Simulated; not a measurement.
The gradient vanishes at this geometry of CdCl2 (point group D∞h).

```xyz
3

Cd    -0.0001    -0.0002    -0.0002
Cl     1.6151     0.3999    -1.5334
Cl    -1.6149    -0.3998     1.5336
```
Charge 0, spin multiplicity 1.

Task: A frequency calculation with r2SCAN/def2-TZVP with def2 ECPs, unrestricted as run follows. What does it show?

Result: Minimum. Vibrational wavenumbers (cm⁻¹): 88, 88, 330, 424. No other multiplicity that converged ends lower. At this point <S²> = 0.00. Spin–orbit coupling is left out, which matters for heavy atoms.
